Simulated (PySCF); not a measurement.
Al(H)(NCO)2 (C₂HAlN₂O₂), SMILES O=C=[N][AlH][N]=C=O. Heavy atoms are numbered as in [AlH:1]([N:3]=[C:4]=[O:5])[N:6]=[C:7]=[O:8]. Hydrogens are named by the atom that carries them.

The structure is a stationary point at PBE0-D3(BJ)/def2-SVP. The structure was generated by enumeration; whether it is a known compound was not checked. One conformer was computed; it need not be the lowest.

These are PySCF with PBE/def2-TZVP values and carry that method's errors.

ESP charges are fitted to the potential on shells at 1.4 to 2.0 van der Waals radii. Atomic charges (e), one atom of each kind:

| atom | ESP fit | meta-Löwdin | Mulliken | IAO | Löwdin |
|---|---|---|---|---|---|
| Al1 (AlH) | 1.00 | 0.84 | 0.32 | 1.04 | 0.21 |
| H on Al1 | -0.25 | -0.13 | ___ | -0.19 | -0.09 |
| N3 | -0.59 | -0.49 | ___ | -0.59 | 0.09 |
| C4 | 0.55 | 0.46 | ___ | 0.50 | -0.36 |
| O5 | -0.33 | -0.32 | -0.17 | -0.33 | 0.21 |

Question: Complete the blanks. (The exact figures need the calculation; the answer reports its results.)

Answer: 
- H on Al1, Mulliken: -0.05
- N3, Mulliken: -0.19
- C4, Mulliken: 0.22
